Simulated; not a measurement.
Reactions of C4H5NO, SMILES `N#CCC1CO1`.

Program: an electronic-structure code. Geometries: PBE0-D4/def2-TZVP. ΔE: electronic, gas phase. CCSD(T)/CBS adds triple-zeta CCSD(T) − MP2 to the extrapolated MP2 energy (def2 sets, frozen cores). This one scheme is used for every species, atoms too. Functionals use def2-TZVPP. No spin–orbit coupling; open shells (•) take unrestricted orbitals. Spin–orbit coupling would lower the free atoms: a little for C, O. For Se outer-core shells are correlated without core-valence functions, so the limit isn't a true one: a few kJ/mol of doubt a bond, and 10 to 20 or more in all where bonds break to atoms. Scalar relativity is left out up to krypton. One conformer a species, not always the lowest.

| reaction | CCSD(T)/CBS(def2) (kJ/mol) |
| --- | --- |
| `N#CCC1CO1` + `C[SeH]` → `C[Se]CC#N` + `C1CO1` | 15 |
| `N#CCC1CO1` + H₂O → `OCC1CO1` + `C#N` | ? |
| `N#CCC1CO1` + HCl → `ClCC1CO1` + `C#N` | 49 |
| `N#CCC1CO1` + H₂Se → `N#CC[SeH]` + `C1CO1` | 35 |
| `N#CCC1CO1` + H₂ → `C#N` + `CC1CO1` | -35 |
| `N#CCC1CO1` → 4 C• + 5 H• + N• + O• | 4780 |
| `N#CCC1CO1` + H₂S → `SC1CO1` + `CC#N` | 13 |
| `N#CCC1CO1` + `O[SiH3]` → `[SiH3]OC1CO1` + `CC#N` | ? |
| `N#CCC1CO1` + `C=N` → `C=NC#N` + `CC1CO1` | ? |

Task: Fill in the missing values. (An estimate is asked.)

Result: the program gave: `N#CCC1CO1` + H₂O → `OCC1CO1` + `C#N`: +72.7 kJ/mol; `N#CCC1CO1` + `O[SiH3]` → `[SiH3]OC1CO1` + `CC#N`: +17.1 kJ/mol; `N#CCC1CO1` + `C=N` → `C=NC#N` + `CC1CO1`: +30.8 kJ/mol.

Largest T1 diagnostic: 0.016, for `C=NC#N`.

Wall times of runs on species here (2 to 11 atoms): PBE0-D4/def2-TZVPP single point (20 runs), 0.05 to 5 s each; PBE0-D4/def2-TZVP relaxation (20 runs), 0.15 to 35 s each; CCSD(T)/def2-TZVPP single point (20 runs), 0.1 s to 4.2 min each; PBE0-D4/def2-TZVP vibrational analysis (18 runs), 0.15 s to 3.2 min each. They ran on 2 to 4 threads of various AMD EPYC, Arm Neoverse and Intel Xeon processors (where recorded). Some hosts were shared, so the times are rough. The program was a development build.
